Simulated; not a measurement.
The numbers below are computed, except where a source is named.
Bk2+, 95 electrons, occupied as [Rn] 5f8.5 6d0.5 (fractional occupations, a model configuration).

Code: a radial shooting solver on a logarithmic mesh with Libxc functionals. Model: scalar-relativistic Kohn-Sham, PBE, spin-polarised, spherical densities, point nucleus; open shells are filled with parallel spins first (spin-orbit coupling, left out, can overturn this in heavy ions).

Energy parts (hartree):
total: -32076.8352
kinetic: 38746.9431
electron-nucleus: -82091.3811
Hartree: 11787.5393
exchange-correlation: -519.9364

Orbitals (lengths in bohr, moments of r in powers of bohr; <r^-3> diverges for s and p1/2; r(max) is where P^2 peaks):
1s down: occ. 1; eigenvalue (hartree) -4865.179; <r^2> 0.0002237; <r> 0.01257; r(max) 0.007334
1s up: occ. 1; eigenvalue (hartree) -4865.179; <r^2> 0.0002237; <r> 0.01257; r(max) 0.007334
2s up: occ. 1; eigenvalue (hartree) -929.0039; <r^2> 0.003321; <r> 0.05275; r(max) 0.04435
2s down: occ. 1; eigenvalue (hartree) -929.0029; <r^2> 0.003321; <r> 0.05275; r(max) 0.04435
2p up: occ. 3; eigenvalue (hartree) -755.3848; <r^2> 0.003069; <r> 0.05000; <r^-3> 59770; r(max) 0.03857
2p down: occ. 3; eigenvalue (hartree) -755.3839; <r^2> 0.003069; <r> 0.05000; <r^-3> 59770; r(max) 0.03857
3s up: occ. 1; eigenvalue (hartree) -238.9240; <r^2> 0.02130; <r> 0.1363; r(max) 0.1260
3s down: occ. 1; eigenvalue (hartree) -238.8993; <r^2> 0.02130; <r> 0.1363; r(max) 0.1260
3p up: occ. 3; eigenvalue (hartree) -191.3811; <r^2> 0.02340; <r> 0.1420; <r^-3> 14810; r(max) 0.1303
3p down: occ. 3; eigenvalue (hartree) -191.3548; <r^2> 0.02340; <r> 0.1419; <r^-3> 14810; r(max) 0.1303
3d up: occ. 5; eigenvalue (hartree) -153.7613; <r^2> 0.01958; <r> 0.1295; <r^-3> 1561; r(max) 0.1068
3d down: occ. 5; eigenvalue (hartree) -153.7406; <r^2> 0.01958; <r> 0.1295; <r^-3> 1561; r(max) 0.1068
4s up: occ. 1; eigenvalue (hartree) -63.15610; <r^2> 0.09719; <r> 0.2935; r(max) 0.2799
4s down: occ. 1; eigenvalue (hartree) -63.14014; <r^2> 0.09720; <r> 0.2935; r(max) 0.2800
4p up: occ. 3; eigenvalue (hartree) -47.67683; <r^2> 0.1153; <r> 0.3188; <r^-3> 4005; r(max) 0.3021
4p down: occ. 3; eigenvalue (hartree) -47.66374; <r^2> 0.1153; <r> 0.3188; <r^-3> 4004; r(max) 0.3021
4d up: occ. 5; eigenvalue (hartree) -33.36198; <r^2> 0.1250; <r> 0.3298; <r^-3> 389.0; r(max) 0.3047
4d down: occ. 5; eigenvalue (hartree) -33.34733; <r^2> 0.1250; <r> 0.3298; <r^-3> 388.9; r(max) 0.3047
4f up: occ. 7; eigenvalue (hartree) -18.61554; <r^2> 0.1203; <r> 0.3215; <r^-3> 88.87; r(max) 0.2619
4f down: occ. 7; eigenvalue (hartree) -18.59187; <r^2> 0.1202; <r> 0.3214; <r^-3> 88.86; r(max) 0.2620
5s up: occ. 1; eigenvalue (hartree) -14.80862; <r^2> 0.4038; <r> 0.6012; r(max) 0.5740
5s down: occ. 1; eigenvalue (hartree) -14.73155; <r^2> 0.4022; <r> 0.6000; r(max) 0.5733
5p up: occ. 3; eigenvalue (hartree) -9.91766; <r^2> 0.5192; <r> 0.6803; <r^-3> 1001; r(max) 0.6413
5p down: occ. 3; eigenvalue (hartree) -9.81763; <r^2> 0.5168; <r> 0.6787; <r^-3> 1009; r(max) 0.6402
5d up: occ. 5; eigenvalue (hartree) -5.11119; <r^2> 0.7075; <r> 0.7895; <r^-3> 80.90; r(max) 0.7181
5d down: occ. 5; eigenvalue (hartree) -4.99207; <r^2> 0.7046; <r> 0.7876; <r^-3> 81.65; r(max) 0.7161
6s up: occ. 1; eigenvalue (hartree) -2.63115; <r^2> 1.940; <r> 1.318; r(max) 1.207
6s down: occ. 1; eigenvalue (hartree) -2.51778; <r^2> 1.970; <r> 1.328; r(max) 1.211
6p up: occ. 3; eigenvalue (hartree) -1.47465; <r^2> 3.055; <r> 1.648; <r^-3> 157.1; r(max) 1.459
6p down: occ. 3; eigenvalue (hartree) -1.38805; <r^2> 3.148; <r> 1.672; <r^-3> 150.1; r(max) 1.471
5f up: occ. 7; eigenvalue (hartree) -0.76605; <r^2> 1.723; <r> 1.187; <r^-3> 9.189; r(max) 0.8942
5f down: occ. 1.5; eigenvalue (hartree) -0.64745; <r^2> 1.844; <r> 1.219; <r^-3> 8.967; r(max) 0.8929
6d up: occ. 0.5; eigenvalue (hartree) -0.52748; <r^2> 7.848; <r> 2.608; <r^-3> 5.765; r(max) 2.110
6d down: occ. 0; eigenvalue (hartree) -0.48109; <r^2> 8.359; <r> 2.692; <r^-3> 5.156; r(max) 2.172

The highest occupied level is 6d up at -14.354 eV. Spin moment in Bohr magnetons: 6.

Timing: the calculation behind this took 0.44 s of wall time on one thread (processor not recorded).
